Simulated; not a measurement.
Values are calculated unless marked as measured or tabulated.
Dynamic dipole polarisability and lines of the uranium ion U6+, [Rn]. Code: a radial shooting solver on a logarithmic mesh with Libxc functionals. Model: scalar-relativistic Kohn-Sham, PBE, spin-polarised, spherical densities, finite nucleus; Fermi nuclear charge, rms radius of each element as measured or else 0.836 A^(1/3) + 0.57 fm. Time-dependent linear response with the Hartree and adiabatic LDA kernel, continuum included through the Sternheimer equations, no spin-orbit coupling, so fine structure and intercombination lines are absent. Lines are the poles of the dipole polarisability below minus the highest occupied eigenvalue, found on a grid refined at the orbital gaps; the lowest seven at most are given, and weak or close lines can be missed. The first line takes the name of the lowest orbital gap if no other gap lies below it; otherwise a line is named after a gap within 0.6 % of it, if that gap stands alone.

photon energy (eV),alpha (bohr^3)
0,4.975
4.238,5.035
9.888,5.323
15.539,5.950
21.189,7.233
26.839,10.34
32.490,25.75
38.140,-42.31
43.791,-7.643
49.441,-3.407
55.091,-1.086
60.742,-2.270
66.392,-0.6353
72.043,-0.3576
77.693,-0.2008
83.343,0.3157

Lines (eV, oscillator strength): 34.815 (35.61 nm, 6p-6d), f = 3.25; 36.971 (33.54 nm, unassigned), f = 3.96; 57.267 (21.65 nm, unassigned), f = 0.159; 58.565 (21.17 nm, 6p-8s), f = 0.287; 67.775 (18.29 nm, 6p-8d), f = 0.0113; 68.278 (18.16 nm, unassigned), f = 0.0949; 73.557 (16.86 nm, 6p-9d), f = 0.0456. Higher lines, where found, are left out when the end of the mesh affects them. Those listed give 85 % of the static polarisability (sum of f/w^2). Orbital energy gaps for comparison: 6p-6d 29.747 eV; 6p-7s 36.379 eV; 6p-7d 56.638 eV; 6p-8s 58.497 eV; 6p-8d 67.598 eV.

The run behind this took 24 s of wall time on one thread (processor not recorded).
